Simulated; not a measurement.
Results of a calculation; reference values are marked as such.
Species: the protactinium ion Pa4+. Configuration: [Hg] 5f1 6p5 6d1 (not the ground configuration). Level of theory: scalar-relativistic Kohn-Sham, MS2 meta-GGA, spin-polarised, spherical densities, finite nucleus; open shells are filled with parallel spins first (spin-orbit coupling, left out, can overturn this in heavy ions); meta-GGA in the generalised Kohn-Sham scheme; Fermi nuclear charge, rms radius 5.6995 fm (a radial shooting solver on a logarithmic mesh with Libxc functionals).

X-ray form factor f0, the Fourier transform of the density (f0(0) = 87):

sin(theta)/lambda (1/angstrom)  f0 (electrons)
0.05                                    86.102
0.1                                     83.611
0.15                                    80.024
0.2                                     75.914
0.25                                    71.739
0.3                                     67.770
0.4                                     60.769
0.5                                     54.861
0.6                                     49.726
0.8                                     41.273
1                                       34.857
1.25                                    28.701
1.5                                     23.828
2                                       17.315

Cost: the calculation behind this needed 0.29 s (wall time) on one thread (processor not recorded).
